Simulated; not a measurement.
## Two structures, one formula

Two relaxed structures of CH$_{3}$NSSi, closed shell (PBE0-D4/def2-TZVP; forces vanish, vibrations not checked).

A:

```xyz
7
angstrom
N -1.0391 1.3678 0.4590
Si -1.1228 -0.1493 -0.3257
C 0.4464 -0.8939 -0.2121
S 1.4916 -2.0926 -0.1156
H -0.2408 1.7588 0.9287
H -1.8440 1.9687 0.4835
H 2.3087 -1.9595 -1.2178
```

B:

N1  (-1.544, 1.095, 0.179)
Si2  (-0.195, 0.293, 0.079)
C3  (1.431, -0.095, -0.079)
S4  (0.820, -1.774, 0.001)
H5  (2.473, 0.160, -0.149)
H6  (-2.473, 0.748, 0.350)
H7  (0.677, -2.173, -1.298)
(Å)

Basis: def2-TZVPP; cores frozen in the correlated methods. B3LYP uses VWN-RPA correlation.

**Question.** Which structure is lower at CCSD(T), and by how much? (To be estimated.)

**Answer.** The calculation gives: A, by 40.5 kJ/mol (electronic energy, against the other). By their contacts, A is CH₃NSSi ([NH2][Si][C][SH]) and B is CH₃NSSi ([NH][Si]1[CH][SH]1).

All methods give the same order:

| method | E(B) − E(A) (kJ/mol) |
| --- | --- |
| PBE-D4 | 39.6 |
| r2SCAN-D4 | 38.8 |
| PBE0-D4 | 36.3 |
| B3LYP-D4 | 54.5 |
| wB97M-V | 40.4 |
| HF | 79.9 |
| MP2 | 2.5 |
| CCSD | 45.5 |
| CCSD(T) | 40.5 |

No T1 diagnostic of these runs exceeds 0.028. The T1 diagnostic is large here, which may signal multireference character or strong orbital relaxation, so CCSD(T) is less sure. The restricted Hartree–Fock reference is unstable towards an unrestricted one at one or more of these structures.

Labels in which every atom is bracketed show which atoms are joined, not bond orders.

For scale, one of the runs: CCSD(T)/def2-TZVPP, 188 basis functions, launched by `dft run in.yaml --threads 2 --pin off --events-out ev --progress --plain --max-ram 4352MiB`. Time: 65 s of wall clock on 2 CPU threads of an Arm Neoverse V1; the host was shared. Peak host memory: 1.9 GiB.
